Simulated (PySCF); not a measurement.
The multiplicity was assumed; other spin states weren't computed. def2 core potentials replace the inner electrons of Ru.

Excitations are Tamm–Dancoff values on a coarser integration grid. The basis has no diffuse functions, so Rydberg states are missing or too high.

Cartesian coordinates (Å):
```xyz
23

Ru    -0.0009     0.0009     0.0381
N      2.1744    -0.0204     0.0326
H      2.5202    -0.2134     0.9922
H      2.6111    -0.7459    -0.5607
H      2.6329     0.8630    -0.2476
N     -2.1752     0.0273     0.0659
H     -2.6165     0.7511    -0.5264
H     -2.6432    -0.8554    -0.2003
H     -2.5049     0.2275     1.0297
N     -0.0689     2.1563    -0.0578
H     -0.1931     2.4635    -1.0378
H     -0.8435     2.5846     0.4779
H      0.7779     2.6445     0.2794
N      0.0718    -2.1630    -0.0740
H      0.2417    -2.4965    -1.0380
H      0.8217    -2.5814     0.5036
H     -0.7882    -2.6485     0.2323
O     -0.0216     0.1021    -2.2344
H      0.7540     0.0058    -2.8230
H     -0.8062    -0.0243    -2.8051
S      0.0150    -0.0202     2.1633
O      1.1909    -0.5671     2.8798
O     -1.1492     0.5094     2.9105
```
Charge +2, spin multiplicity 1.

**Question.** What is the computed charge on the central atom (Mulliken), LUMO and T1 excitation (TDA) (TPSSh-D3(BJ)/def2-TZVP // PBE-D3(BJ)/def2-SVP in PySCF)?

**Answer.** 
The charge on the central atom (Mulliken) is 0.38 e, the LUMO comes out as -10.61 eV and the T1 excitation (TDA) is 2.38 eV.
